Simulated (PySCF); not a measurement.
Isomers C$_{7}$H$_{5}$Cl:

A. SMILES c12ccc(Cl)cc1C2
B. SMILES C(C#CC#CC=C)Cl
C. SMILES C#CC1=C[C@@H](Cl)C=C1
D. `C#CC1=C(Cl)C=CC1`

Spectrum 1. 13C{1H} NMR (computed): δ 155.1 (C), 143.0 (CH), 142.5 (CH), 128.4 (C), 98.0 (CH), 82.3 (C), 49.7 (CH2).

Spectrum 2. 13C{1H} NMR (computed): δ 145.1 (C), 136.2 (C), 134.7 (CH), 131.5 (C), 120.7 (CH), 120.6 (CH), 24.9 (CH2).

Spectrum 3. 13C{1H} NMR (computed): δ 153.4 (CH), 147.2 (CH), 142.5 (CH), 133.8 (C), 93.7 (CH), 83.4 (C), 66.3 (CH).

Spectrum 4. 13C{1H} NMR (computed): δ 140.5 (CH2), 123.5 (CH), 85.9 (C), 85.8 (C), 85.5 (C), 81.8 (C), 39.2 (CH2).

PySCF calculation with PBE0/pcSseg-1 with gauge-including orbitals and GFN2-xTB structure; a single conformation, one averaged value for each set of equivalent atoms, relativity neglected, gas phase.

Chemical shifts δ = σref − σ; TMS for 13C (σref 186.93), all at this level. Shifts are as computed. Against solution values, carbons near 30 ppm lie about +3 ppm off and those near 130 ppm about +5 ppm; carbons on Cl a further +6 ppm. Of 1211 compounds with measured shifts, 218 miss one by over three times the rms of a fit or turn the order of signals round; such compounds aren't used in these exercises. Carbons bonded to Cl come out too deshielded.

**Question.** Which spectrum belongs to which compound?

**Answer.** 1–D, 2–A, 3–C, 4–B.

- Spectrum 1 (D): 7 13C signals; δC 155.1 is a fully substituted alkene carbon; δC 143.0 is an alkene CH.
- Spectrum 2 (A): 7 13C signals; δC 134.7 is an aromatic CH; δC 24.9 is a three-membered-ring carbon.
- Spectrum 3 (C): 7 13C signals; δC 153.4 is an alkene CH; δC 147.2 is an alkene CH.
- Spectrum 4 (B): 7 13C signals; δC 140.5 is a terminal =CH2 carbon; δC 123.5 is an alkene CH.

Run times: 4 timed runs behind this (PBE0/pcSseg-1 NMR shielding; inputs of 13 atoms) took 24 to 36 s of wall time each, on one thread of various Arm Neoverse processors (where recorded). Some hosts were shared with other jobs.
